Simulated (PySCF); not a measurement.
hexafluorodisiloxane (F6OSi2), singlet, at a GFN2-xTB geometry; WB97X/STO-3G (PySCF).

This input is right and runs as meant.

PySCF was given this input:
```python
from pyscf import gto, scf, dft

mol = gto.M(
    atom='''
F     2.21885290    0.19334445   -1.14768293
Si    1.49242503    0.32186169    0.23964350
F     2.33834457   -0.41456129    1.33748724
F     1.39842636    1.84874384    0.60070824
O     0.05739792   -0.36176336    0.18858272
Si   -1.48267425   -0.38331814   -0.20760702
F    -1.71986274    0.17718168   -1.65679789
F    -2.32640504    0.48452724    0.79431689
F    -1.97554429   -1.87206957   -0.14549515
''',
    basis='sto-3g',
    verbose=3,
)

mf = dft.RKS(mol)
mf.xc = 'wb97x'
mf.kernel()
```

It converges to -1236.87862 Eh.

Edit:
```diff
     basis='sto-3g',
+    unit='Bohr',
 )
```

### Question
What does the program do after this edit?

### Answer
unit='Bohr' was typed over coordinates in ångström. The run ends without an error, but with the wrong result: -1215.22819 Eh against -1236.87862 Eh for the correct input (21.65 Eh). Signs: nuclear repulsion 1395.56 Eh in place of 738.50 Eh.

Edit:
```diff
 mf.xc = 'wb97x'
+mf.grids.level = 0
 mf.kernel()
```

### Question
Predict the outcome of the edited job.

### Answer
grids.level = 0 is too coarse. The run ends without an error, but with the wrong result: -1236.96423 Eh against -1236.87862 Eh for the correct input (-53.72 kcal/mol). Signs: electrons on the grid 90.046 in place of 90.000.
